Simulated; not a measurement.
Lr93+, 10 electrons, occupied as [Ne] (the NIST ground configuration). Calculated with a radial shooting solver on a logarithmic mesh with Libxc functionals: scalar-relativistic Kohn-Sham, SCAN, spin-polarised, spherical densities, finite nucleus; meta-GGA in the generalised Kohn-Sham scheme; Fermi nuclear charge, rms radius 5.95 fm (estimated from 0.836 A^(1/3) + 0.57 fm).

Normalised radial functions P(r) = r R(r), r in bohr:

| r | 2s |
|---|---|
| 0.000647 | 1.3006 |
| 0.0007065 | 1.3694 |
| 0.0007777 | 1.4471 |
| 0.0008493 | 1.5207 |
| 0.0009349 | 1.6034 |
| 0.001021 | 1.6812 |
| 0.001124 | 1.7679 |
| 0.001227 | 1.8487 |
| 0.001351 | 1.9380 |
| 0.001475 | 2.0202 |
| 0.001624 | 2.1096 |
| 0.001787 | 2.1978 |
| 0.001952 | 2.2767 |
| 0.002148 | 2.3596 |
| 0.002346 | 2.4313 |
| 0.002582 | 2.5034 |
| 0.00282 | 2.5622 |
| 0.003104 | 2.6164 |
| 0.003389 | 2.6551 |
| 0.003731 | 2.6826 |
| 0.004074 | 2.6921 |
| 0.004485 | 2.6821 |
| 0.004897 | 2.6516 |
| 0.00539 | 2.5918 |
| 0.005934 | 2.5005 |
| 0.006479 | 2.3862 |
| 0.007132 | 2.2246 |
| 0.007788 | 2.0399 |
| 0.008573 | 1.7959 |
| 0.009362 | 1.5314 |
| 0.01031 | 1.1972 |
| 0.01125 | 0.8490 |
| 0.01239 | 0.4251 |
| 0.01353 | -0.0024 |
| 0.01489 | -0.5049 |
| 0.01639 | -1.0375 |
| 0.0179 | -1.5433 |
| 0.0197 | -2.1020 |
| 0.02151 | -2.6075 |
| 0.02368 | -3.1354 |
| 0.02586 | -3.5812 |
| 0.02846 | -4.0063 |
| 0.03108 | -4.3235 |
| 0.03421 | -4.5738 |
| 0.03736 | -4.7032 |
| 0.04113 | -4.7260 |
| 0.04491 | -4.6356 |
| 0.04943 | -4.4193 |
| 0.05441 | -4.0921 |
| 0.05942 | -3.7118 |
| 0.06541 | -3.2338 |
| 0.07142 | -2.7634 |
| 0.07862 | -2.2450 |
| 0.08585 | -1.7903 |
| 0.0945 | -1.3404 |
| 0.1032 | -0.9855 |
| 0.1136 | -0.6701 |
| 0.124 | -0.4475 |
| 0.1365 | -0.2714 |
| 0.1491 | -0.1616 |
| 0.1641 | -0.0855 |

2s: eigenvalue -40121 eV, 1 radial node at r = 0.0135 bohr, <r> = 0.0473 bohr, 90 % of the charge inside 0.0743 bohr.

The run behind this took 0.1 s of wall time on one thread (processor not recorded).
